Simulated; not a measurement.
Fl I, 114 electrons, occupied as [Rn] 5f14 6d9.75 7s2 7p2 7d0.25 (fractional occupations, a model configuration). Calculated with a radial shooting solver on a logarithmic mesh with Libxc functionals: Dirac Kohn-Sham, PBE, spin-unpolarised, spherical densities, finite nucleus; open shells fill j = l - 1/2 first; Fermi nuclear charge, rms radius 6.1 fm (estimated from 0.836 A^(1/3) + 0.57 fm).

Radial electron density D(r) = 4 pi r^2 rho(r):

r (bohr)  D(r) (e/bohr)
0.002439          167.2
0.003552          198.8
0.005215          212.7
0.007595          201.1
0.01115           178.5
0.01624           182.5
0.02384           220.6
0.03473           225.7
0.05099           193.2
0.07426           226.4
0.109             210.5
0.1588            167.5
0.2331            175.6
0.3395            87.04
0.4985            78.42
0.726             47.55
1.066             23.22
1.552             11.59
2.279             4.386
3.319             1.037
4.873            0.1244
7.098          0.007421
10.42          0.003039
15.18          0.008609
22.28           0.01520
32.45          0.004453
47.65         0.0001185

D(r) has 6 maxima, at r = 0.00530, 0.0298, 0.0864, 0.205, 0.471, 22.8 bohr, and minima at 0.0131, 0.0522, 0.149, 0.402, 9.10 bohr, inside which lie 2.29, 10.47, 30.23, 63.75, 113.75 electrons.

The calculation behind this took 0.77 s of wall time on one thread (processor not recorded).
